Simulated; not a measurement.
Md3+, configuration [Rn] 5f12.

Method: Dirac Kohn-Sham, PBEsol, spin-unpolarised, spherical densities, finite nucleus; open shells are shared between the two j in proportion to 2j + 1; Fermi nuclear charge, rms radius 5.89 fm (estimated from 0.836 A^(1/3) + 0.57 fm); computed with a radial shooting solver on a logarithmic mesh with Libxc functionals.

Energy parts (hartree):
total: -35801.0906
kinetic: 46404.2331
electron-nucleus: -94713.9966
Hartree: 13071.2997
exchange-correlation: -562.6269

Orbitals (lengths in bohr, moments of r in powers of bohr; r(max) is where P^2 peaks):
orbital     occ.  eigenvalue (hartree)      <r>    r(max)   <1/r>      <r^2>
1s1/2          2             -5356.218  0.01182  0.006781   146.3  0.0001991
2s1/2          2             -1038.646  0.04867   0.04185   37.88   0.002883
2p1/2          2             -1006.654  0.03878   0.02891   37.98   0.001935
2p3/2          4             -780.4590  0.05031   0.03910   25.41   0.003089
3s1/2          2             -270.5008   0.1274    0.1189   13.61    0.01875
3p1/2          2             -255.4545   0.1188    0.1092   13.55    0.01663
3p3/2          4             -202.0811   0.1395    0.1292   10.20    0.02265
3d3/2          4             -178.3626   0.1196   0.09855   10.11    0.01678
3d5/2          6             -168.1849   0.1255    0.1037   9.508    0.01835
4s1/2          2             -73.24322   0.2746    0.2634   5.838    0.08534
4p1/2          2             -66.18561   0.2713    0.2583   5.737    0.08397
4p3/2          4             -51.62820   0.3104    0.2960   4.592     0.1095
4d3/2          4             -40.48143   0.3038    0.2824   4.421     0.1063
4d5/2          6             -37.91165   0.3149    0.2928   4.208     0.1140
4f5/2          6             -23.21745   0.2971    0.2437   3.973     0.1025
4f7/2          8             -22.49920   0.3024    0.2481   3.894     0.1060
5s1/2          2             -17.73040   0.5566    0.5344   2.658     0.3466
5p1/2          2             -14.78510   0.5722    0.5443   2.549     0.3680
5p3/2          4             -10.97090   0.6542    0.6190   2.107     0.4806
5d3/2          4              -6.65654   0.7129    0.6535   1.889     0.5774
5d5/2          6              -6.09338   0.7408    0.6767   1.803     0.6234
5f5/2    5.14286              -1.35075    1.020    0.7929   1.303      1.256
5f7/2    6.85714              -1.26720    1.052    0.8097   1.264      1.340
6s1/2          2              -3.35071    1.219     1.116   1.110      1.659
6p1/2          2              -2.45520    1.345     1.203  0.9922      2.032
6p3/2          4              -1.84167    1.597     1.415  0.8069      2.864

The highest occupied level is 5f7/2 at -34.482 eV. The electron density at the nucleus is 1.326e+07 e/bohr^3. Summed over all electrons, <r^2> = 47.60 bohr^2, which gives a Langevin (diamagnetic) susceptibility term of -37.7 x 10^-6 cm^3/mol. For comparison, the ionisation energy in NIST's Atomic Spectra Database is 40.0 eV (semi-empirical). In exact Kohn-Sham theory the highest level is minus the ionisation energy, but local and semilocal functionals leave it too shallow, through self-interaction and a potential that decays too fast; potentials with the right tail come closer.

Beside tabulated values, note that spin-unpolarised runs miss the spin-polarisation part of the exchange energy of open shells.

Time and hardware: the calculation behind this took 0.15 s on one thread (processor not recorded).
